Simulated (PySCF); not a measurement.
Someone meant to run BHANDHLYP/6-31G (PySCF) on C2H8GeO, singlet, at a GFN2-xTB geometry.

PySCF was given this input:
```python
from pyscf import gto, scf, dft

mol = gto.Mole()
mol.atom = '''
    Ge    0.01770212   -0.13770709    0.24265942
    C     1.59133029   -0.49101555   -0.91230913
    C    -1.70253583   -0.49921838   -0.67667500
    O     0.05055986    1.53999850    0.76037270
    H     0.11545684   -0.81406125    1.58560121
    H     1.49709340    0.04253717   -1.85565602
    H     2.50370716   -0.16103191   -0.42392034
    H     1.68451556   -1.54908347   -1.13174197
    H    -2.53772611   -0.17358678   -0.06327005
    H    -1.74618449    0.03446032   -1.62364083
    H    -1.82076323   -1.55781279   -0.88098396
    H     0.00018725    2.20662110    0.07943379
'''
mol.basis = '6-31g'
mol.verbose = 3
mol.build()

mf = dft.RKS(mol)
mf = mf.define_xc_('0.5*HF + 0.5*B88, LYP', xctype='GGA')
mf.kernel()
```

What the program printed (banner, timings and long lists left out):

```
converged SCF energy = -2183.65917654836
```

Task: Why isn't this the intended calculation, and what should change?

Result: The hybrid was given through define_xc_ with an HF term. The run ends without an error, but the exact-exchange term is dropped: -2183.65918 Eh against -2232.77429 Eh for the correct input. Mend: mf.xc = 'bhandhlyp'.
```diff
 mf = dft.RKS(mol)
-mf = mf.define_xc_('0.5*HF + 0.5*B88, LYP', xctype='GGA')
+mf.xc = 'bhandhlyp'
 mf.kernel()
```
